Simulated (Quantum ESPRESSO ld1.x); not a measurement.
Species: Lr LXXIV. Configuration: [Ar] 3d10 4s2 (the NIST ground configuration). All-electron calculation, scalar-relativistic Kohn-Sham, LDA (Slater exchange, Perdew-Wang correlation), spin-polarised, spherical densities, point nucleus. Program: ld1.x of Quantum ESPRESSO 7.5.

Normalised radial functions P(r) = r R(r), r in bohr:

r               3s       3p
0.0005494   0.5908   0.0134
0.0007749   0.7181   0.0228
0.001102    0.8646   0.0394
0.001567    1.0191   0.0678
0.00221     1.1609   0.1148
0.003143    1.2637   0.1951
0.004468    1.2698   0.3266
0.006303    1.1085   0.5280
0.008962    0.6878   0.8311
0.01274    -0.0388   1.2309
0.01798    -0.9587   1.6451
0.02556    -1.7647   1.8838
0.03634    -1.7981   1.5655
0.05127    -0.5586   0.3907
0.0729      1.6458  -1.4920
0.1037      3.1735  -2.9398
0.1462      2.7206  -2.7738
0.2079      1.1544  -1.3783
0.2956      0.2070  -0.3101
0.417       0.0126  -0.0256
0.5929      0.0001  -0.0005

3s: eigenvalue -12645.1 eV, 2 radial nodes at r = 0.0125, 0.0565 bohr, <r> = 0.122 bohr, 90 % of the charge inside 0.179 bohr. 3p: eigenvalue -10898.2 eV, 1 radial node at r = 0.0555 bohr, <r> = 0.128 bohr, 90 % of the charge inside 0.191 bohr.

Timing: the calculation behind this took 1.2 s on one thread (processor not recorded).
